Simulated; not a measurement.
The numbers below are computed, except where a source is named.
All-electron atom: Th XXXIX in [Ar] 3d10 4s2 4p5.5 4d10 4f6.5 (fractional occupations, a model configuration). Code: a radial shooting solver on a logarithmic mesh with Libxc functionals. Model: scalar-relativistic Kohn-Sham, RPBE, spin-unpolarised, spherical densities, finite nucleus; Fermi nuclear charge, rms radius 5.7848 fm.

Unscreened Slater integrals over Kohn-Sham orbitals (eV). Empty in this configuration: 5s.

integral,value
"F0(4f,4f)",76.079
"F2(4f,4f)",40.445
"F4(4f,4f)",26.431
"F6(4f,4f)",19.351
"F0(4f,4d)",72.874
"F2(4f,4d)",36.424
"F4(4f,4d)",23.682
"G1(4f,4d)",37.941
"G3(4f,4d)",26.008
"G5(4f,4d)",19.060
"F0(4f,4p)",73.332
"F2(4f,4p)",37.158
"G2(4f,4p)",29.950
"G4(4f,4p)",21.863
"F0(4f,4s)",75.670
"G3(4f,4s)",27.185
"F0(4f,5s)",50.077
"G3(4f,5s)",5.4241
"F0(4d,4d)",71.199
"F2(4d,4d)",36.357
"F4(4d,4d)",24.702
"F0(4d,4p)",71.538
"F2(4d,4p)",36.744
"G1(4d,4p)",45.954
"G3(4d,4p)",29.326
"F0(4d,4s)",73.504
"G2(4d,4s)",36.735
"F0(4d,5s)",49.525
"G2(4d,5s)",5.8525
"F0(4p,4p)",72.057
"F2(4p,4p)",37.595
"F0(4p,4s)",74.021
"G1(4p,4s)",49.728
"F0(4p,5s)",49.659
"G1(4p,5s)",5.0455
"F0(4s,4s)",76.241
"F0(4s,5s)",50.241
"G0(4s,5s)",3.6470
"F0(5s,5s)",41.751

Derived for the open shells (J is the average intra-shell exchange parameter used in DFT+U). 4p: J = F2/5 = 7.519 eV. 4f: F4/F2 = 0.654, F6/F2 = 0.478, J = (286 F2 + 195 F4 + 250 F6)/6435 = 3.350 eV.

Cost: the calculation behind this took 0.1 s (wall time) on one thread (processor not recorded).
